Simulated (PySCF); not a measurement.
In(F)2(Cl)(NH3) (ClF2H3InN), SMILES N.[F][In]([F])[Cl] (of its parts, which are bonded in the computed structure), neutral, multiplicity 1.

Geometry: B3LYP-D3(BJ)/def2-SVP. The structure was generated by enumeration; whether it is a known compound was not checked. The def2 effective core potentials stand for the cores of In; spin–orbit coupling is left out.

Calculation: PBE/def2-TZVP (PySCF).

The molecule is in vacuum.

Q: Estimate the frontier levels, gap, dipole moment and polarisability. (An estimate is asked for; the answer gives what the named calculation found.)

A: 
The highest occupied level is -7.43 eV, the lowest empty level comes out as -2.83 eV and the orbital gap comes out as 4.60 eV. The dipole moment is 5.94 D and the quadrupole, principal values (traceless, Buckingham form, about the centre of nuclear charge) comes out as -12.10, -10.73, 22.84 D·Å. The mean static polarisability is 56.3 bohr³ (8.34 Å³) and the polarisability, principal values comes out as 50.1, 51.3, 67.4 bohr³.
